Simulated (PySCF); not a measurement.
The numbers are results of PBE0-D3(BJ)/def2-TZVP (PySCF), not measurements. Gas-phase values, no solvent. One relaxed conformer stands for a flexible species; it need not be the lowest. Excitations are Tamm–Dancoff values on a coarser integration grid. The basis has no diffuse functions, so Rydberg states are missing or too high.

Reference species (SMILES): `[SiH2]=C([SiH3])[SiH3]` (neutral, multiplicity 1).

```json
{
 "HOMO": "-7.11 eV",
 "T1 excitation (TDA)": "2.71 eV",
 "HOMO–LUMO gap": "5.15 eV"
}
```

Changed species: `[SiH](C[SiH3])=[SiH2]` (Si–Si–C–Si torsion 71°).

Task: Give the shifts of the HOMO, T1 excitation (TDA) and HOMO–LUMO gap.

Result: the HOMO rises by 1.29 eV, to -5.82 eV; the T1 excitation (TDA) drops by 1.11 eV, to 1.60 eV; the HOMO–LUMO gap falls by 1.21 eV, to 3.94 eV.
